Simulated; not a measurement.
A nudged elastic band was laid between two geometries of CH$_{5}$AlN$_{2}$O (10 atoms, charge 0, multiplicity 1).

Level of theory: RKS B3LYP-D4/def2-SVP.

| Item | Value |
| --- | --- |
| movable images | 7 |
| climbing image | yes |
| spring | 5.0 eV/Å² |
| optimiser | quadratic models (default) |
| start path | through a guess of the saddle point |
| force threshold | 0.03 eV/Å |
| iteration limit | 60 |
| end points | relaxed |

Initial state:

```xyz
10
Properties=species:S:1:pos:R:3
N 0.343 -0.713 1.586
C 0.254 -0.902 0.330
O 0.492 -2.137 -0.176
N -0.065 -0.009 -0.688
Al -0.472 1.748 -0.634
H 0.144 0.251 1.856
H 0.705 -2.694 0.590
H -0.051 -0.478 -1.592
H -0.493 2.477 0.764
H -0.776 2.406 -2.035
```

Final state:

```xyz
10
Properties=species:S:1:pos:R:3
N 0.422 -0.876 1.254
C 0.284 -1.156 -0.082
O 0.491 -2.263 -0.543
N -0.086 -0.068 -0.887
Al -0.433 1.669 -0.565
H 0.109 -0.007 1.667
H 0.593 -1.664 1.864
H -0.131 -0.405 -1.848
H -0.391 2.136 0.946
H -0.774 2.582 -1.804
```

**Question.** What changes between the two ends?

**Answer.** Bonds broken: O3–H7. Bonds formed: N1–H7.

**Question.** Give the energies along the band, and the barrier.

**Answer.** It converged. The highest image is number 4 of 0 to 8, 1.24 eV above the first end and 1.99 eV above the last; the last end lies 0.75 eV below the first. A vibrational analysis at the climbing image gives one clearly imaginary mode, 1888i cm⁻¹: a first-order saddle point. The orbitals stay closed-shell, which can raise the energy where a bond breaks towards radicals; this wasn't checked here.

```csv
image,path coordinate (Å),energy (eV),O3–H7 (Å),N1–H7 (Å)
0,0.00,0.00,0.97,2.25
1,0.26,0.04,0.97,2.11
2,0.52,0.27,0.99,1.86
3,0.78,0.77,1.07,1.58
4,1.04,1.24,1.30,1.33
5,1.37,0.43,1.67,1.10
6,1.70,-0.45,2.08,1.02
7,2.03,-0.72,2.41,1.01
8,2.36,-0.75,2.48,1.01
```

**Question.** What is the geometry of the highest image?

**Answer.** 
```xyz
10
Properties=species:S:1:pos:R:3
N 0.317 -0.849 1.426
C 0.260 -0.960 0.115
O 0.556 -2.183 -0.178
N -0.042 -0.025 -0.841
Al -0.475 1.723 -0.653
H 0.130 -0.006 1.961
H 0.620 -2.111 1.119
H 0.004 -0.446 -1.767
H -0.521 2.301 0.812
H -0.766 2.503 -1.990
```

**Question.** What are the harmonic wavenumbers there?

**Answer.** 1888i, 100, 163, 216, 391, 437, 505, 609, 648, 706, 717, 771, 866, 1106, 1113, 1144, 1298, 1575, 1658, 1966, 1981, 2193, 3566, 3584 cm⁻¹.

Run time: 2.1 min on 2 threads of Intel(R) Xeon(R) 6975P-C (Granite Rapids), with other jobs on the host, peak memory 0.24 GiB.
